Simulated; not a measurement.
The numbers below are computed, except where a source is named.
At XXII, 64 electrons, occupied as [Kr] 4d10 4f14 5s2 5p2 (the NIST ground configuration). Level of theory: scalar-relativistic Kohn-Sham, LDA (Slater exchange, Perdew-Wang correlation), spin-polarised, spherical densities, finite nucleus; open shells are filled with parallel spins first (spin-orbit coupling, left out, can overturn this in heavy ions); Fermi nuclear charge, rms radius 5.5391 fm (a radial shooting solver on a logarithmic mesh with Libxc functionals).

Normalised radial functions P(r) = r R(r), r in bohr:

```
   r/bohr * 4d up, o 4d down (the largest magnitude, 1.7, reaches the edge; | marks zero, & curves that meet)
  0.00116                             &
 0.001511                             &
 0.001983                             &
 0.002582                             &
 0.003362                             &
 0.004413                             &
 0.005747                             &
 0.007543                             &
 0.009822                             &
  0.01289                             |&
  0.01679                             |&
  0.02204                             | &
  0.02869                             |  &
  0.03766                             |     &
  0.04904                             |        &
  0.06437                             |            &
  0.08382                             |               &
   0.1091                             |               &
   0.1433                             |          &
   0.1865                            &|
   0.2448            &                |
   0.3188  &                          |
   0.4185  &                          |
   0.5449          &                  |
   0.7153                    &        |
   0.9314                          &  |
    1.222                             &
    1.592                             &
    2.089                             &
    2.721                             &
```

4d up: eigenvalue -970.00 eV, 1 radial node at r = 0.182 bohr, <r> = 0.401 bohr, 90 % of the charge inside 0.595 bohr. 4d down: eigenvalue -969.19 eV, 1 radial node at r = 0.182 bohr, <r> = 0.401 bohr, 90 % of the charge inside 0.594 bohr.

Time and hardware: the run behind this took 0.33 s of wall time on one thread of Arm Neoverse N1. The host was shared with other jobs, which can slow a run.
